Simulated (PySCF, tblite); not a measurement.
Compound: C₄H₉ClO₂Si.
Z-matrix (Å and degrees, GFN2-xTB geometry), rows numbered from 1:
```
C 
O   1  1.4070
C   2  1.3626  1  115.51
C   3  1.3294  2  122.55  1  -170.47
C   4  1.4788  3  123.62  2     0.54
Cl  5  1.8117  4  108.92  3   125.80
Si  5  1.9230  4  113.78  3  -116.70
O   7  1.6186  5  109.28  4   -63.09
H   1  1.0886  2  106.38  3  -174.43
H   1  1.0957  2  111.34  3    66.63
H   1  1.0954  2  111.41  3   -55.27
H   3  1.0849  2  116.06  1    11.29
H   4  1.0780  3  119.02  2  -178.34
H   5  1.0880  4  109.79  3    10.74
H   7  1.4616  5  106.73  4   175.87
H   7  1.4537  5  110.44  4    49.88
H   8  0.9561  7  120.69  5   -44.69
```

Computed with PBE0/pcSseg-1 in PySCF (dipole) on a GFN2-xTB geometry, gas phase.

Masses are those of the commonest isotopes; rigid-rotor values at the optimised geometry. The values belong to one conformer with, in the numbering `[CH3:1][O:2]/[CH:3]=[CH:4]\[C@@H:5]([Cl:6])[SiH2:7][OH:8]`, C1–O2–C3–C4 -170°, C3–C4–C5–Cl6 126°, C4–C5–Si7–O8 -63°, C5–Si7–O8–H -45°.

Task: What are A, B and C (cm⁻¹)?

Result: Ia = 230.67, Ib = 706.11, Ic = 831.87 u·Å²; 505379 MHz·u·Å²/I gives 2191, 715.7 and 607.5 MHz, that is A = 0.07308, B = 0.02387, C = 0.02026 cm⁻¹.

Task: What kind of rotor is it?

Result: An asymmetric top. Ray's parameter κ = (2B − A − C)/(A − C) = -0.863; −1 is the prolate and +1 the oblate limit.

Task: Is it planar, by Δ = Ic − Ia − Ib?

Result: Not planar: Δ = Ic − Ia − Ib = -104.90 u·Å². For a rigid frame Δ = −2 Σ m c², so Σ m c² = 52.45 u·Å² lies off the ab plane: 14.22 from hydrogen and 38.24 from heavier atoms. The atom farthest from that plane is 1.84 Å away.

Task: Give the coordinates in the principal-axis frame, origin at the centre of mass.

Result: The sense of each axis is arbitrary; atoms in the order of the calculation.
| atom | mass (u) | a (Å) | b (Å) | c (Å) |
| --- | --- | --- | --- | --- |
| C1 | 12.000 | 3.998 | 0.253 | -0.263 |
| O2 | 15.995 | 2.595 | 0.240 | -0.368 |
| C3 | 12.000 | 1.919 | 0.194 | 0.814 |
| C4 | 12.000 | 0.606 | -0.009 | 0.879 |
| C5 | 12.000 | -0.250 | -0.216 | -0.308 |
| Cl6 | 34.969 | -1.177 | -1.760 | -0.102 |
| Si7 | 27.977 | -1.577 | 1.154 | -0.556 |
| O8 | 15.995 | -2.596 | 1.144 | 0.701 |
| H9 | 1.008 | 4.380 | 0.392 | -1.273 |
| H10 | 1.008 | 4.376 | -0.693 | 0.140 |
| H11 | 1.008 | 4.344 | 1.075 | 0.373 |
| H12 | 1.008 | 2.509 | 0.363 | 1.708 |
| H13 | 1.008 | 0.124 | -0.008 | 1.843 |
| H14 | 1.008 | 0.371 | -0.365 | -1.189 |
| H15 | 1.008 | -2.262 | 0.855 | -1.812 |
| H16 | 1.008 | -0.966 | 2.471 | -0.481 |
| H17 | 1.008 | -2.944 | 0.321 | 1.041 |

Task: Which lines would a microwave search look for?

Result: The dipole components are |μa| = 3.11 D, |μb| = 0.42 D, |μc| = 0.53 D. The squared components, which scale the intensities, stand as 1.00 : 0.02 : 0.03 (a : b : c). Some lines, for components of 0.1 D or more:

```csv
type,branch,"J(Ka,Kc)",MHz,lower level (cm⁻¹)
a,Q,"2(1,1) ← 2(1,2)",325,0.178
a,Q,"3(1,2) ← 3(1,3)",649,0.305
b,Q,"2(1,1) ← 2(0,2)",1697,0.132
c,R,"1(1,0) ← 0(0,0)",2907,0.000
a,R,"3(2,2) ← 2(2,1)",3970,0.336
a,R,"3(2,1) ← 2(2,0)",3993,0.337
c,Q,"2(2,1) ← 2(1,1)",4426,0.189
b,Q,"2(2,0) ← 2(1,1)",4431,0.189
c,R,"3(1,2) ← 2(0,2)",5826,0.132
b,R,"2(2,0) ← 1(1,1)",7294,0.093
c,R,"3(2,1) ← 2(1,1)",8424,0.189
c,R,"3(3,1) ← 2(2,1)",11620,0.336
```

Task: Estimate the classical rotational partition function at 25 K, 50 K and 100 K.

Result: Point group C1, symmetry number σ = 1; q = (√π/σ)·√((kT/h)³/(ABC)), k/h = 20836.6 MHz/K: 21600 at 25 K, 61100 at 50 K, 173000 at 100 K.

Its GFN2-xTB frequencies are all real (lowest 25 cm⁻¹). Constants of a rigid frame at the computed geometry: no zero-point averaging, no centrifugal distortion. A rigid rotor knows nothing of internal rotation, which can split or shift real lines. Quadrupole hyperfine structure (35Cl) is left out.

On one thread of an Arm Neoverse V1, shared host, this took 33 s wall and 0.85 GiB of memory at its peak. This is the PBE0/pcSseg-1 job that gave the dipole, with the shieldings it also computed.
